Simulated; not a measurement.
One composition, many first guesses: SnF3Cl. Multiplicity 1 throughout.

Method: PBE0-D3(BJ)/def2-TZVP with def2 ECPs, restricted as run.

|  | start | first stationary point | final structure | point group | ΔE (kcal/mol) |
|---|---|---|---|---|---|
| A | square pyramidal with the centre at the apex | minimum | same bonds, tetrahedral | C3v | 0.0 |
| B | trigonal monopyramidal, Cl at the apex | minimum | same bonds, tetrahedral | C3v | 0.0 |
| C | seesaw, trans F/F | minimum | same bonds, tetrahedral | C3v | 0.0 |
| D | trigonal monopyramidal, F at the apex | minimum | same bonds, tetrahedral | C3v | 0.0 |
| E | square pyramidal with the centre at the apex | minimum | same bonds, tetrahedral | C3v | 0.0 |
| F | seesaw, trans Cl/F | minimum | same bonds, tetrahedral | C3v | 0.0 |
| G | square planar, trans Cl/F, F/F | first-order saddle (C2v; square planar, trans Cl/F, F/F; against the end: sorted bond angles differing by up to 70°) | same bonds, tetrahedral | C3v | 0.0 |
| H | square planar, trans Cl/F, F/F | first-order saddle (C2v; square planar, trans Cl/F, F/F; against the end: sorted bond angles differing by up to 70°) | same bonds, tetrahedral | C3v | 0.0 |
| I | tetrahedral | minimum | same bonds, tetrahedral | C3v | 0.0 |

A symmetric start tends to keep its symmetry and may stop on a saddle point; such points were followed down their imaginary modes. ΔE is the electronic energy of the final structure above the lowest one found. Bonds are judged by distance (1.2 times the sum of covalent radii, 1.32 for bridging hydrogen, 1.5 where pieces are held stiffly; atoms across a flat four-ring of two O, N, S or halogen bridges, and doubly bridged s-block atoms, are not joined). An optimiser finds the nearest stationary point, so a lower structure may exist.
